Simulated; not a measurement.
Consider the ligand exchange at the Hf–N bond: `[NH2][Hf]([OH])([OH])[F]` + ethylmethylamine → `CC[N](C)[Hf]([OH])([OH])[F]` + NH₃.

Calculated with an electronic-structure code (gas phase, PBE0-D4/def2-TZVP geometries, no zero-point term in ΔE). CCSD(T)/CBS is the MP2 limit (def2-TZVPP, def2-QZVPP) plus CCSD(T) − MP2 in def2-TZVPP, frozen cores. This one scheme is used for every species. DFT in def2-TZVPP. B3LYP here is the variant with VWN-RPA as its local correlation; programs differ in this. Elements past krypton have def2 core potentials. For Hf outer-core shells are correlated without core-valence functions, which leaves a few kJ/mol of doubt a bond. One conformer a species, not always the lowest.

`[NH2][Hf]([OH])([OH])[F]`:

```xyz
9

N     1.588   -0.285   -0.461
Hf   -0.227    0.351    0.206
O    -0.775   -0.849    1.603
O    -1.387    0.470   -1.322
F    -0.056    2.114    0.967
H     1.957   -0.140   -1.390
H     2.266   -0.801    0.081
H    -1.247   -1.371    2.242
H    -2.120    0.510   -1.925
```

`CCNC`:

```xyz
13

C    -1.250    1.230   -0.625
C    -0.237    0.545    0.267
N     0.147   -0.743   -0.270
C     1.159   -1.407    0.518
H    -2.133    0.602   -0.756
H    -1.561    2.187   -0.201
H    -0.829    1.429   -1.616
H    -0.673    0.376    1.259
H     0.632    1.210    0.424
H     0.473   -0.626   -1.222
H     1.451   -2.343    0.037
H     2.069   -0.804    0.683
H     0.751   -1.657    1.502
```

`CC[N](C)[Hf]([OH])([OH])[F]`:

```xyz
18

C    -0.383   -0.749    2.116
C    -0.706    0.389    1.159
N    -0.430    0.096   -0.231
C    -1.317   -0.881   -0.822
Hf    0.994    0.889   -1.435
O     1.820    2.316   -0.431
O     2.260   -0.475   -1.968
F     0.107    1.504   -3.037
H     0.674   -1.020    2.049
H    -0.975   -1.641    1.901
H    -0.595   -0.453    3.147
H    -1.767    0.665    1.271
H    -0.127    1.272    1.446
H    -1.123   -0.986   -1.897
H    -1.210   -1.881   -0.382
H    -2.370   -0.580   -0.721
H     2.534    2.893   -0.179
H     2.614   -1.358   -1.985
```

NH₃:

```xyz
4

N     0.169   -0.221   -0.047
H     0.669    0.554    0.373
H    -0.245    0.123   -0.904
H    -0.593   -0.456    0.578
```

CCSD(T)/CBS gives -0.03 eV.

Another level gave -0.02 eV. Which?
A. CCSD/def2-TZVPP
B. B3LYP/def2-TZVPP
C. PBE/def2-TZVPP
D. HF/def2-TZVPP

A. CCSD/def2-TZVPP -0.02, PBE 0.04, B3LYP 0.11, HF/def2-TZVPP 0.22 eV.

Largest T1 diagnostic among the species: 0.015.

The D4 term adds −0.11 eV with B3LYP and −0.07 eV with PBE0; it sums over pairs of atoms, weighted by their polarisabilities, and B3LYP, whose exchange is more repulsive, gets the larger term. In def2-TZVPP, CCSD(T) changes the Hartree–Fock value by −0.29 eV (the triples alone add −0.05 eV) and MP2 changes it by −0.33 eV.

CCSD(T)/CBS has its own doubt, a few kJ/mol and more with outer-core shells, so smaller differences from it don't rank the levels.

Wall times of runs on species here (4 to 18 atoms): PBE0-D4/def2-TZVPP single point (4 runs), 0.46 to 4.5 s each on 2 to 4 threads, plus one NVIDIA H100 GPU for one of the runs; MP2/def2-QZVPP single point (3 runs), 2.7 to 29 s each on 2 to 4 threads, plus one NVIDIA H100 GPU for 2 of the runs; CCSD(T)/def2-QZVPP single point, 10 s on 2 threads; CCSD(T)/def2-TZVPP single point (4 runs), 1.6 s to 2 min each on 2 to 4 threads, plus one NVIDIA H100 GPU for 2 of the runs; PBE0-D4/def2-TZVP relaxation (4 runs), 2.4 to 71 s each on 2 to 4 threads, plus one NVIDIA H100 GPU for 2 of the runs; PBE0-D4/def2-TZVP vibrational analysis (2 runs), 7.5 s to 2 min each on 2 to 4 threads. The processor was AMD EPYC 7R13 (where recorded). Some hosts and some GPUs were shared, and the program was a development build.
